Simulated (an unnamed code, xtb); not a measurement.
Molecule: TlCl, charge 0, multiplicity 3. SMILES of the parent species: [Tl][Cl]
Coordinates optimised at B3LYP-D3(BJ)/def2-TZVP (unnamed code):
```xyz
2

Tl     0.0000     0.0000    -0.4504
Cl     0.0000     0.0000     2.1458
```
Charge 0, spin multiplicity 3. This is an excited ³Π state; the ground state of TlCl is a closed-shell singlet. Spin–orbit coupling, which is strong for Tl, is left out, as is the orbital degeneracy of the Π state.

Harmonic wavenumbers from GFN2-xTB (xtb, at its own minimum), cm⁻¹: 134.

Problem. Give the harmonic wavenumbers at B3LYP-D3(BJ)/def2-TZVP (unnamed code, finite differences of forces, unscaled).

Solution. 161 cm⁻¹. Zero-point energy 0.2 kcal/mol.

Problem. From these and the geometry, give the ideal-gas thermochemistry at 298.15 K and 1 atm (rigid rotor, harmonic oscillator).

Solution. Point group C∞v, rotational symmetry number 1. Rotational constants 2.482, 2.482 GHz. S(trans) 42.33, S(rot) 17.54, S(vib) 2.54, S(elec, spin only) 2.18, S 64.6 cal/(mol K). H(298) - H(0) 2.47 kcal/mol; G - E(el) -16.6 kcal/mol.
